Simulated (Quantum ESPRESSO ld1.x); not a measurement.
Results of a calculation; reference values are marked as such.
The aim is neutral lawrencium in [Rn] 5f14 7s2 7p1. This ld1.x (Quantum ESPRESSO 7.5) run was made with `OMP_NUM_THREADS=1 ld1.x < ld1.in > ld1.out`. Can the result be used? Name any fault.

```
 &input
    zed=103.0,
    iswitch=1,
    rel=0,
    dft='PW',
    config='[Rn] 5f14 7s2 7p1',
    ecut=1,
    prefix='ld1',
    max_out_wfc=37,
    file_charge='ld1.rho',
 /
```

Output (excerpt):

```
     Program LD1 v.7.5 starts

 %%%%%%%%%%%%%%%%%%%%%%%%%%%%%%%%%%%%%%%%%%%%%%%%%%%%%%%%%%%%%%%%%%%%%%%%%%%%%%
     Error in routine ld1_readin (5010):
     reading input namelist
 %%%%%%%%%%%%%%%%%%%%%%%%%%%%%%%%%%%%%%%%%%%%%%%%%%%%%%%%%%%%%%%%%%%%%%%%%%%%%%

     stopping ...
```

Answer. No (refused). The line at issue: ecut=1. The program stops in ld1_readin with "reading input namelist": the namelist holds a keyword that &input does not know. The sound input gives -33551.4443 hartree.
